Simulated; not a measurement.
The numbers below are computed, except where a source is named.
Cm LIV, configuration [Kr] 4d7. Code: a radial shooting solver on a logarithmic mesh with Libxc functionals. Model: Dirac Kohn-Sham, exchange-only PBE, spin-unpolarised, spherical densities, finite nucleus; open shells fill j = l - 1/2 first; Fermi nuclear charge, rms radius 5.8153 fm.

Normalised radial functions P(r) = r R(r) (large component), r in bohr:

```
   r/bohr * 3d3/2, o 4p1/2, + 4p3/2 (the largest magnitude, 2.87, reaches the edge; | marks zero, & curves that meet)
0.0005213                             &
0.0005878                             &
0.0006627                             &
0.0007472                             &o
0.0008425                             &o
0.0009499                             &o
 0.001063                             &o
 0.001198                             &o
 0.001351                             &o
 0.001523                             &o
 0.001717                             &o
 0.001936                             &o
 0.002183                             &o
 0.002461                             & o
 0.002775                             & o
 0.003129                             *+o
   0.0035                             *+o
 0.003946                             *+ o
 0.004449                             *+ o
 0.005016                             *+ o
 0.005656                             * + o
 0.006377                             * + o
  0.00719                             * +  o
 0.008106                             *  + o
  0.00914                             *  +  o
  0.01031                             |*  + o
  0.01162                             |*  +  o
    0.013                             |*   + o
  0.01465                             |*    + o
  0.01652                             | *    + o
  0.01863                             |  *   + o
    0.021                             |  *    +o
  0.02368                             |   *    &
   0.0267                             |    *   &
   0.0301                             |      *o+
  0.03394                             |      o*+
  0.03827                             |    o  + *
   0.0428                             |  o   +    *
  0.04826                             |o   +         *
  0.05441                          o  | +              *
  0.06135                       o    +|                   *
  0.06917                    o    +   |                     *
  0.07799                  o   +      |                       *
  0.08794                o  +         |                         *
  0.09915                o+           |                          *
   0.1118                + o          |                          *
    0.126                  +  o       |                         *
   0.1421                     +    o  |                       *
    0.159                         +   | o                  *
   0.1792                             | +      o        *
   0.2021                             |        +    *o
   0.2278                             |         *   +    o
   0.2569                             |      *          +  o
   0.2896                             |   *               +o
   0.3266                             | *               o +
   0.3682                             |*             o +
   0.4151                             |*        o  +
   0.4681                             *      o +
   0.5236                             *   o +
   0.5903                             * o+
   0.6656                             *&
   0.7504                             &+
   0.8461                             &
    0.954                             &
```

3d3/2: eigenvalue -6851.6 eV, 0 radial nodes, <r> = 0.126 bohr, 90 % of the charge inside 0.195 bohr. 4p1/2: eigenvalue -3857.2 eV, 2 radial nodes at r = 0.0493, 0.152 bohr, <r> = 0.274 bohr, 90 % of the charge inside 0.394 bohr. 4p3/2: eigenvalue -3493.6 eV, 2 radial nodes at r = 0.0598, 0.172 bohr, <r> = 0.302 bohr, 90 % of the charge inside 0.432 bohr.

Cost: the run behind this needed 0.09 s on one thread (processor not recorded).
